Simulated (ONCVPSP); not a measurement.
# How hard is this copper (Cu) ONCV potential?

```
Element                 : Cu (Z = 29)
Generator               : ONCVPSP 4.0.1
Type                    : optimised norm-conserving Vanderbilt (ONCV)
Functional              : PBE
Relativity              : scalar-relativistic
Frozen core             : [Ne] 3s2
Valence charge          : 17
Reference configuration : 3p6 3d10 4s1
Partial waves           : 4s: rc 1.70 bohr, ncon 4, nbas 8, qcut 4.2 1/bohr, 2 projectors, debl 3.3 Ha; 3p: rc 1.20 bohr, ncon 3, nbas 6, qcut 10.7 1/bohr, 1 projector; 3d: rc 1.05 bohr, ncon 4, nbas 9, qcut 13.2 1/bohr, 2 projectors, debl 1.9 Ha
Local potential         : polynomial inside 0.75 bohr (lpopt 5, dvloc0 4 Ha)
Core correction         : Teter function, fcfact 3.75, rcfact 1.2
```

Problem. For each optimised wave give the share of its norm inside rc, the residual kinetic energy above qcut (Ha) and the cutoffs (Ha) for errors of 10, 1, 0.1 and 0.01 mHa per electron.

Solution.

```
         wave  norm inside rc  residual KE  10 mHa  1 mHa  0.1 mHa  0.01 mHa
           4s           0.131      1.2e-04     3.2    5.4     15.8      58.0
s projector 2           0.114      1.5e-02     9.3   13.8     53.4      81.0
           3p           0.915      1.9e-06    33.7   41.6     48.1      53.4
           3d           0.627      1.0e-04    65.3   76.5     88.6     463.1
d projector 2           0.127      8.8e-05    63.8   76.6     87.0     157.0
```

The occupied waves need 76 Ha and 89 Ha for 1 and 0.1 mHa. Note: ghosts flagged at negative energy: s at -74.7 eV; no localised positive-energy state flagged. A true bound ghost makes a file unfit for plane-wave use. 2 of 4 tests not solved or not reliable.

Timing: the ONCVPSP run behind this took 3.4 s of wall time on one thread (processor not recorded).
